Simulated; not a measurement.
Reactions of CH$_{2}$InNO, SMILES `O=C=[N][InH2]`.

Computed with an electronic-structure code on PBE0-D4/def2-TZVP structures; ΔE is electronic, products minus reactants. CBS: MP2 limit from def2 TZ/QZ plus the TZ coupled-cluster correction, frozen cores. This one scheme is used for every species. Functionals use def2-TZVPP. B3LYP here is the variant with VWN-RPA as its local correlation; programs differ in this. Elements past krypton have def2 core potentials. For Br, In, Sn outer-core shells are correlated without core-valence functions, which leaves a few kJ/mol of doubt a bond. Scalar relativity is left out up to krypton. One conformer a species, not always the lowest.

```csv
reaction,PBE-D4 (kJ/mol),PBE0-D4 (kJ/mol),MP2/CBS(def2) (kJ/mol),B3LYP-D4 (kJ/mol),CCSD(T)/CBS(def2) (kJ/mol)
`O=C=[N][InH2]` + `N[SiH2][AlH2]` → `N[SiH2][InH2]` + `O=C=[N][AlH2]`,-91,-95,-99,-100,-93
`O=C=[N][InH2]` + `O[SiH3]` → `[SiH3][O][InH2]` + `N=C=O`,13,19,20,15,18
`O=C=[N][InH2]` + `[SH][SnH3]` → `[SH][InH2]` + `O=C=[N][SnH3]`,-10,-10,-8,-10,-8
`O=C=[N][InH2]` + `BC=O` → `O=[CH][InH2]` + `BN=C=O`,-17,-16,0,-20,-3
`O=C=[N][InH2]` + `C=[CH][AlH][CH3]` → `C=[CH][InH2]` + `[CH3][AlH][N]=C=O`,-49,-50,-51,-52,-49
`O=C=[N][InH2]` + `BO[Si](F)(F)Br` → `F[Si](F)(Br)[O][InH2]` + `BN=C=O`,6,12,16,10,17
`O=C=[N][InH2]` + `CC=O` → `C[C](=O)[InH2]` + `N=C=O`,85,98,113,99,108
`O=C=[N][InH2]` + H₂O → `[OH][InH2]` + `N=C=O`,29,40,46,36,44
`O=C=[N][InH2]` + `FBO[SiH3]` → `FB[O][InH2]` + `O=C=N[SiH3]`,8,14,15,15,15
`O=C=[N][InH2]` + `O[SiH](O)O[SiH](O)Cl` → `O=C=[N][InH][Cl]` + `O[SiH2]O[SiH](O)O`,3,2,-5,0,-5
```

Largest T1 diagnostic: 0.021, for `BC=O`.

Wall times of runs on species here (3 to 12 atoms): PBE0-D4/def2-TZVPP single point (28 runs), 0.2 to 16 s each on 2 to 4 threads, plus one NVIDIA H100 GPU for 2 of the runs; PBE0-D4/def2-TZVP vibrational analysis (26 runs), 0.8 s to 5.1 min each on 2 to 4 threads, plus one NVIDIA H100 GPU for one of the runs. They ran on various AMD EPYC, Arm Neoverse and Intel Xeon processors (where recorded). Some hosts and some GPUs were shared, and the program was a development build.
